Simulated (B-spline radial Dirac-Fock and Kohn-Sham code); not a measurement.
Diagram lines of Rf⁷²⁺

System: Rf⁷²⁺ in the configuration [Ar] 3d10 4s2 4p2 (predicted ground configuration).

Input file task.json (cfg lists n, l and occupation; rrms is the nuclear radius in fm):

```json
{"items": [{
  "Z": 104,
  "q": 72,
  "cfg": [[1, 0, 2], [2, 0, 2], [2, 1, 6], [3, 0, 2], [3, 1, 6], [3, 2, 10], [4, 0, 2], [4, 1, 2]],
  "A": 267,
  "rrms": 5.9532,
  "do": ["binding"]
}]}
```

Run with: `python xray_run.py task.json out`

Method: multi-electron Dirac-Fock with separately optimised hole states, Breit and Lamb-shift corrections added in first order. Computed with an atomic code on a B-spline grid. A line energy is the difference of two single-hole energies; the list is a selection of electric-dipole transitions between resolved j subshells. Correlation energy is missing from these numbers.

```
       line  energy (eV)  wavelength (Å)
 Kβ1 (K-M3)     151181.2        0.082010
 Kβ3 (K-M2)     149399.8        0.082988
 Kα1 (K-L3)     134032.2        0.092503
 Kα2 (K-L2)     126899.2        0.097703
Lγ5 (L2-N1)      28639.0         0.43292
Lβ3 (L1-M3)      25265.6         0.49072
Lβ1 (L2-M4)      24914.0         0.49765
Lβ4 (L1-M2)      23484.2         0.52795
 Lη (L2-M1)      22063.3         0.56195
Lβ6 (L3-N1)      21505.9         0.57651
Lα1 (L3-M5)      18114.2         0.68446
Lα2 (L3-M4)      17781.0         0.69729
```
